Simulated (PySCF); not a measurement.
An unknown is described by computed data only.

Elements present: C, H, O and S. Monoisotopic mass: 158.0402 u.

* NMR, other nuclei: isotropic shieldings of nuclei other than C and H, by class: 151 (2 O), 157 (1 S) ppm [GIAO PBE0/pcSseg-1]
* Dipole: 4.71 D [wB97X-D/def2-SVPD]
* Valence photoelectron: vertical ionisation energy: 9.32 eV [ΔSCF wB97X-D/def2-SVPD]
* UV, first state: lowest singlet excitation: 4.23 eV (293 nm, f = 0.054) [TDDFT wB97X-D/def2-SVPD]
* Triplet: lowest triplet excitation (Tamm–Dancoff): 2.68 eV [TDA wB97X-D/def2-SVPD]
* Rotational structure: rotational constants A, B, C: 1.795, 1.020, 0.870 GHz [PBE0-D3(BJ)/def2-SVP]
* 13C NMR: chemical shifts (computed TMS as zero) by class: 159.1 (1 C), 140.7 (1 C), 134.6 (1 C), 126.1 (1 C), 31.5 (1 C), 20.8 (1 C), 14.3 (1 C) ppm [GIAO PBE0/pcSseg-1]
* 1H NMR: chemical shifts (computed TMS as zero) by class: 6.56 (1 H), 6.51 (1 H), 6.09 (1 H), 2.63 (2 H), 1.84 (2 H), 1.00 (3 H) ppm [GIAO PBE0/pcSseg-1]
* Polarisability: 104.3 au [wB97X-D/def2-SVPD]

The electronic properties come from PySCF, for the isolated species, density fitting. Levels stand in brackets. Isolated species at its PBE0-D3(BJ)/def2-SVP geometry (one conformer only). NMR classes are plain means over equivalent atoms (diastereotopic ones count apart unless rotation or inversion swaps them), as if these changed places fast.

**Question.** Which formula fits the mass and the elements?

**Answer.** C7H10O2S (calculated 158.0402). No other formula that holds each of these elements comes within 0.0003 u with a fitting electron parity and a possible valence count.

**Question.** Give a SMILES that accounts for the data.

**Answer.** Numbering: `[CH3:1][CH2:2][CH2:3][C:4]1=[CH:5][CH:6]=[CH:7][S:8]1(=[O:9])=[O:10]`. 7 carbons fall into 7 classes; from least to most shielded: fully substituted alkene carbon [C4] (159.1 ppm), alkene CH carbon [C7] (140.7 ppm), alkene CH carbon [C6] (134.6 ppm), alkene CH carbon [C5] (126.1 ppm), allylic carbon [C3] (31.5 ppm), chain CH2 carbon [C2] (20.8 ppm), methyl carbon [C1] (14.3 ppm). Hydrogen classes from least to most shielded: 1 H on an alkene CH carbon, C6 (6.56 ppm), 1 H on an alkene CH carbon, C7 (6.51 ppm), 1 H on an alkene CH carbon, C5 (6.09 ppm), 2 H on an allylic carbon, C3 (2.63 ppm, a mean of values up to 0.7 ppm apart in this geometry), 2 H on a chain CH2 carbon, C2 (1.84 ppm, a mean of values up to 1.0 ppm apart in this geometry), 3 H on a methyl carbon, C1 (1.00 ppm, a mean of values up to 1.0 ppm apart in this geometry). The other shieldings belong to: 151 ppm, sulfonyl oxygen [O9/O10]; 157 ppm, sulfonyl sulfur [S8]. S1 is mainly HOMO→LUMO (weight 0.98); the largest Löwdin shares of the orbital it empties are 0.23 on an alkene CH carbon, 0.22 on the fully substituted alkene carbon, 0.18 on an alkene CH carbon and 0.14 on an alkene CH carbon, of the orbital it fills 0.20 on an alkene CH carbon, 0.19 on an alkene CH carbon, 0.18 on the fully substituted alkene carbon and 0.16 on an alkene CH carbon. The optimised geometry has point group C1 and is an asymmetric top. Structure: `CCCC1=CC=CS1(=O)=O`. Computed isomers that give other values at the same levels: `C=C(C)[C@@H]1C=CS(=O)(=O)C1` (rotational constant A: 2.444 GHz; this holds for the one conformer computed). The assignments are read from this structure; whether some other isomer fits the data as well wasn't checked.

Shape of the structure used: `[CH3:1][CH2:2][CH2:3][C:4]1=[CH:5][CH:6]=[CH:7][S:8]1(=[O:9])=[O:10]`: C1–C2–C3–C4 -57°, C2–C3–C4–C5 128°.

Wall time of the runs with 20 atoms in the input: PBE0/pcSseg-1 NMR shielding, 45 s; TDDFT wB97X-D/def2-SVPD, 6.3 min; PBE0-D3(BJ)/def2-SVP geometry optimisation (2 runs), 2.5 to 12 min each. They ran on one thread (processor not recorded). This isn't a like-for-like benchmark.
